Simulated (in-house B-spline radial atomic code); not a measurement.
**Lr4+: [Ar] 3d10 4p6 4d10 4f14 5s2 5p6 5d10 5f14 6s2 6p6 7s1 (with a hole in an inner shell)**

Method: Dirac-Kohn-Sham PBE, spherical fractional occupations, Fermi nucleus of rms radius 5.94651 fm. Calculated with a radial B-spline atomic code at the basis-set limit.

Effective charges: Z_r = [3n² - l(l+1)]/(2<r>) from the radius, Z_e = n√(-2ε) from the energy, and Slater's rules. Values are occupation-weighted means over j. An effective charge above Z reflects the relativistic contraction of the inner shells.

| shell | electrons | ε (eV) | <r> (bohr) | Z_r | Z_e | Slater |
| --- | --- | --- | --- | --- | --- | --- |
| 1s | 2 | -153420 | 0.01143 | 131.19 | 106.19 | 102.70 |
| 2s | 2 | -30085 | 0.04703 | 127.57 | 94.05 | 98.85 |
| 2p | 6 | -24634 | 0.04521 | 110.59 | 85.10 | 98.85 |
| 3s | 2 | -7947.7 | 0.1233 | 109.51 | 72.51 | 91.75 |
| 3p | 6 | -6443 | 0.1289 | 96.98 | 65.28 | 91.75 |
| 3d | 10 | -5055.1 | 0.12 | 87.51 | 57.83 | 81.85 |
| 4p | 6 | -1724.2 | 0.2865 | 80.28 | 45.03 | 75.95 |
| 4d | 10 | -1211.4 | 0.2982 | 70.41 | 37.74 | 65.85 |
| 4f | 14 | -754.16 | 0.2855 | 63.04 | 29.78 | 54.45 |
| 5s | 2 | -565.9 | 0.5283 | 70.98 | 32.25 | 47.05 |
| 5p | 6 | -397.71 | 0.5944 | 61.41 | 27.03 | 47.05 |
| 5d | 10 | -219.28 | 0.6842 | 50.42 | 20.07 | 33.85 |
| 6s | 2 | -120.77 | 1.134 | 47.63 | 17.88 | 15.35 |
| 6p | 6 | -78.959 | 1.385 | 38.28 | 14.45 | 15.35 |
| 5f | 14 | -66.742 | 0.8903 | 35.38 | 11.07 | 22.45 |
| 7s | 1 | -38.069 | 2.542 | 28.91 | 11.71 | 6.20 |

The least bound orbital is 7s1/2 at -38.07 eV, and it is also the most diffuse (<r> = 2.542 bohr).

Spin-orbit splittings of the orbital energies (j = l + 1/2 above j = l - 1/2 when positive): 2p 6835 eV, 3p 1622 eV, 3d 304.5 eV, 4p 452.6 eV, 4d 79.57 eV, 4f 22.75 eV, 5p 123.8 eV, 5d 18.52 eV, 6p 21.57 eV, 5f 3.261 eV.

For the 1s electron the small component carries 16.7 % of the norm, the zero-frequency Breit interaction raises the level by 764.2 eV, self-energy by 565.8 eV, and vacuum polarisation lowers it by 169.4 eV.

Run time: the calculation behind this took 1.5 s of wall time on one thread (processor not recorded).
